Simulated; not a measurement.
**Which isomer of CH4AlFSe gives these data?**

These gas-phase data were calculated for one isomer of CH4AlFSe at B3LYP-D3(BJ)/6-311G** (harmonic, unscaled wavenumbers; equilibrium rotational constants with average atomic masses):

```
rotational constants            : 6.179, 2.142, 1.607 GHz
all wavenumbers above 1500 cm⁻¹ : 3176, 3167, 3071, 2002
dipole moment                   : 0.75 D (PBE0/def2-TZVPD)
```

Candidates:

(1) `C[Se][AlH][F]`, a singlet
(2) `[CH3][Al]([F])[SeH]`, a singlet

**Question.** Which candidate do the data belong to?

**Answer.** Candidate (1). The band at 2002 cm⁻¹ lies where the Al–H stretch is expected; (2) has no mode between 1700 and 2050 cm⁻¹.

The same quantities for all candidates:

```
     rotational constants (GHz)  wavenumbers above 1500 cm⁻¹  dipole (D)  E above the lowest, B3LYP-D3(BJ)/6-311G** (kcal/mol)
(1)         6.179, 2.142, 1.607       3176, 3167, 3071, 2002        0.75                                                  14.0
(2)         5.571, 1.733, 1.333       3103, 3090, 3022, 2396        1.46                                                   0.0
```

Harmonic stretches to hydrogen usually lie a few per cent above observed fundamentals. Each candidate is one conformer. Programs: an electronic-structure code.

Timing: 6 timed runs behind this (inputs of 8 atoms) needed 7.8 to 92 s of wall time each (median 39 s), on 2 threads of Arm Neoverse V2. Launch command: `dft run input.yaml --threads 2 --pin off --max-ram 4350MiB --events-out events.jsonl --progress --plain --runs-dir runs`. The hosts were shared with other jobs. The program was a development build.
